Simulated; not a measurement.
Cartesian coordinates in Å:
```
N 1.898 1.220 -1.433
C 0.966 0.866 -0.856
Ge -0.588 0.241 0.099
S 0.030 -1.250 1.602
H -1.529 -0.345 -0.955
H -1.177 1.430 0.854
H 0.400 -2.162 0.687
```

The species carries charge 0 and has multiplicity 1.

Task: List the PBE0/def2-TZVPP orbital energies in eV. (Best estimate.)

Result: The calculation gave: Occupied: -10861.53, -2423.07, -1359.76, -1209.58, -1209.58, -1209.56, -391.71, -279.14, -218.41, -172.50, -162.24, -162.18, -162.04, -122.32, -122.29, -122.24, -35.17, -35.14, -35.09, -35.05, -35.04, -25.55, -21.15, -17.10, -13.11, -12.11, -11.01, -10.58, -10.29, -9.83, -9.60, -8.07. Lowest empty: -1.04, -0.32, -0.27, 0.47, 0.70, 1.85, 2.27, 3.02.
